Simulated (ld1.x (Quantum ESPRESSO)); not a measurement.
# Mn: what ld1.x (Quantum ESPRESSO) 7.5 does with a changed input

Command:

```bash
ld1.x < Mn.in > Mn.out
```

Input:

```
&input
   title='Mn', zed=25., rel=1, dft='PBESOL', iswitch=3,
   config='[Ar] 3d5.5 4s1.5 4p0',
   nld=3, rlderiv=1.90, eminld=-8.0, emaxld=5.0, deld=0.04
 /
 &inputp
   pseudotype=3, tm=.true., lloc=-1, rcloc=1.55,
   nlcc=.false.,
   file_pseudopw='Mn.UPF', file_wfcaegen='ae.wfc', file_wfcncgen='nc.wfc', file_beta='beta', file_chi='chi', file_wfcusgen='us.wfc'
 /
6
3S  1  0   2.00   0.00  1.15  1.35  0.0
4S  2  0   1.50   0.00  1.15  1.35  0.0
3P  2  1   6.00   0.00  1.65  1.75  0.0
4P  3  2   0.00   0.00  1.65  1.75  0.0
3D  3  2   5.50   0.00  1.55  1.70  0.0
3D  3  2   0.00   2.20  1.55  1.70  0.0
 &test
   configts(1)='3s2 3p6 3d5.5 4s1.5 4p0'
 /
```

This is an input that runs to its end, with one change: angular momentum of 4P typed wrongly. The unchanged file is no sound one. A Bessel basis up to 400 Ry misses an occupied level by 2.53 Ry, so cutoffs and ghosts were not judged. Its overlap operator is not positive definite in a basis up to 400 Ry (lowest eigenvalue p -0.01), so the file is unfit for use: the generalised eigenproblem breaks down once the basis is large enough, and its test numbers describe a broken file. The potential misses its own reference levels by up to 0.9 eV.

Problem. How does the run end?

Solution. The program refuses the input: "read_psconfig: ps-label wrong?".

```
Program LD1 v.7.5

 %%%%%%%%%%%%%%%%%%%%%%%%%%%%%%%%%%%%%%%%%%%%%%%%%%%%%%%%%%%%%%%%%%%%%%%%%%%%%%
     Error in routine read_psconfig (4):
     ps-label wrong?
 %%%%%%%%%%%%%%%%%%%%%%%%%%%%%%%%%%%%%%%%%%%%%%%%%%%%%%%%%%%%%%%%%%%%%%%%%%%%%%

     stopping ...
```
